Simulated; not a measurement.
Reactions of `N[SiH](F)CCl`.

Isolated molecules relaxed with PBE0-D4/def2-TZVP; ΔE leaves out vibrations. CCSD(T)/CBS is the MP2 limit (def2-TZVPP, def2-QZVPP) plus CCSD(T) − MP2 in def2-TZVPP, frozen cores. This one scheme is used for every species. Double bonds are as drawn, so ΔE can hold a change between cis and trans. Functionals use def2-TZVPP. B3LYP here is the variant with VWN-RPA as its local correlation; programs differ in this. For Ge outer-core shells are correlated without core-valence functions, which leaves a few kJ/mol of doubt a bond. Scalar relativity is left out up to krypton. Each species was taken in one conformer, which may not be the lowest. Close contacts that the SMILES don't draw, and that count in the energies: O···B 1.75 Å in `BC(C)=O`; O···B 1.68 Å in `BC(N)=O`.

| reaction | MP2/CBS(def2) (kcal/mol) | B3LYP-D4 (kcal/mol) | HF/CBS(def2) (kcal/mol) | r2SCAN-D4 (kcal/mol) | CCSD(T)/CBS(def2) (kcal/mol) |
| --- | --- | --- | --- | --- | --- |
| `N[SiH](F)CCl` + `C/N=C/O` → `N[SiH](F)/N=C/O` + `CCCl` | -26.5 | -24.9 | -28.0 | -25.6 | -25.3 |
| `N[SiH](F)CCl` + `C=[N][Al]([NH2])[OH]` → `C=N[SiH](F)CCl` + `[NH2][Al]([NH2])[OH]` | -1.6 | -0.8 | -1.0 | -1.1 | -1.7 |
| `N[SiH](F)CCl` + `N[SiH](N)O` → `N[Si@H](O)N[Si@@H](N)F` + `CCl` | -22.1 | -22.6 | -21.9 | -22.5 | -22.0 |
| `N[SiH](F)CCl` + `N[Si@H](O)O[Si@@H](N)O` → `N[Si@H](F)O[Si@@H](N)O` + `N[SiH](O)CCl` | -1.3 | -1.2 | -1.4 | -1.2 | -1.2 |
| `N[SiH](F)CCl` + `[Cl][GeH2][NH][SiH](Cl)Cl` → `N[SiH](Cl)CCl` + `F[SiH](Cl)[NH][GeH2][Cl]` | -2.0 | -2.1 | -1.8 | -2.4 | -2.1 |
| `N[SiH](F)CCl` + `ClC1=C[SiH2]1` → `N[SiH](F)Cl` + `ClCC1=C[SiH2]1` | -34.0 | -31.7 | -36.2 | -32.0 | -33.1 |
| `N[SiH](F)CCl` + `CB(F)BCl` → `N[SiH](F)BCl` + `CB(F)CCl` | -1.8 | -2.3 | -1.1 | -2.6 | -2.1 |
| `N[SiH](F)CCl` + `OC/C=C/Cl` → `N[SiH](F)CO` + `Cl/C=C/CCl` | 3.1 | 2.8 | 3.7 | 3.4 | 3.3 |
| `N[SiH](F)CCl` + `BC(C)=O` → `C[SiH](F)CCl` + `BC(N)=O` | 0.6 | -1.2 | 1.2 | -2.4 | 0.7 |

Largest T1 diagnostic: 0.017, for `BC(C)=O`.

Wall-clock times of runs on species here (5 to 15 atoms): PBE0-D4/def2-TZVPP single point (28 runs), 0.85 to 9 s each on 2 to 4 threads, plus one NVIDIA H100 GPU for 5 of the runs; PBE0-D4/def2-TZVP vibrational analysis (13 runs), 16 s to 3.1 min each on 2 to 4 threads. They ran on various AMD EPYC, Arm Neoverse and Intel Xeon processors (where recorded). Some hosts and some GPUs were shared, so the times are rough. The program was a development build.
